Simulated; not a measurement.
Results of a calculation; reference values are marked as such.
All-electron atom: the copernicium ion Cn29+ in [Xe] 4f14 5d(3/2: 4, 5/2: 5) 5f(5/2: 4, 7/2: 0) 6s2 (not the ground configuration).

Code: a radial shooting solver on a logarithmic mesh with Libxc functionals. Model: Dirac Kohn-Sham, BLYP, spin-unpolarised, spherical densities, finite nucleus; Fermi nuclear charge, rms radius 6.07 fm (estimated from 0.836 A^(1/3) + 0.57 fm).

Energy parts (hartree):
| part | energy |
|---|---|
| total | -47007.1250 |
| kinetic | 67237.2247 |
| electron-nucleus | -127777.4875 |
| Hartree | 14203.1621 |
| exchange-correlation | -670.0244 |

Orbitals (lengths in bohr, moments of r in powers of bohr):
orbital,occ.,eigenvalue (hartree),<r>,<r^2>,<r^4>,small-component weight
1s1/2,2,-7062.012,0.009826,0.0001410,6.254e-08,2.06e-01
2s1/2,2,-1458.421,0.04027,0.002001,7.491e-06,5.08e-02
2p1/2,2,-1423.179,0.03121,0.001285,3.884e-06,5.16e-02
2p3/2,4,-1024.721,0.04461,0.002433,0.00001172,3.89e-02
3s1/2,2,-412.3097,0.1067,0.01323,0.0002698,1.79e-02
3p1/2,2,-394.6945,0.09858,0.01152,0.0002167,1.80e-02
3p3/2,4,-298.3252,0.1224,0.01748,0.0004791,1.42e-02
3d3/2,4,-270.3241,0.1043,0.01278,0.0002879,1.41e-02
3d5/2,6,-253.8481,0.1108,0.01429,0.0003517,1.33e-02
4s1/2,2,-138.2279,0.2286,0.05925,0.005021,7.00e-03
4p1/2,2,-129.5486,0.2238,0.05733,0.004812,6.94e-03
4p3/2,4,-101.9029,0.2669,0.08099,0.009454,5.49e-03
4d3/2,4,-88.31026,0.2579,0.07663,0.008887,5.27e-03
4d5/2,6,-83.82063,0.2693,0.08327,0.01043,4.97e-03
4f5/2,6,-66.06049,0.2478,0.07070,0.008345,4.62e-03
4f7/2,8,-64.72814,0.2530,0.07357,0.008982,4.50e-03
5s1/2,2,-56.04531,0.4444,0.2208,0.06689,2.77e-03
5p1/2,2,-52.09089,0.4495,0.2268,0.07139,2.68e-03
5p3/2,4,-43.59667,0.5229,0.3060,0.1287,2.15e-03
5d3/2,4,-37.65685,0.5406,0.3294,0.1524,1.96e-03
5d5/2,5,-36.34218,0.5595,0.3525,0.1739,1.86e-03
5f5/2,4,-29.06933,0.5908,0.3967,0.2296,1.57e-03
5f7/2,0,-28.72554,0.5992,0.4078,0.2420,1.54e-03
6s1/2,2,-28.96780,0.7887,0.6902,0.6330,1.22e-03

The highest occupied level is 6s1/2 at -788.25 eV. The electron density at the nucleus is 3.502e+07 e/bohr^3. The density falls to 0.001 e/bohr^3 at r = 1.59 bohr. Summed over all electrons, <r^2> = 10.82 bohr^2, which gives a Langevin (diamagnetic) susceptibility term of -8.57 x 10^-6 cm^3/mol.

Run time: the run behind this needed 0.25 s (wall time) on one thread (processor not recorded).
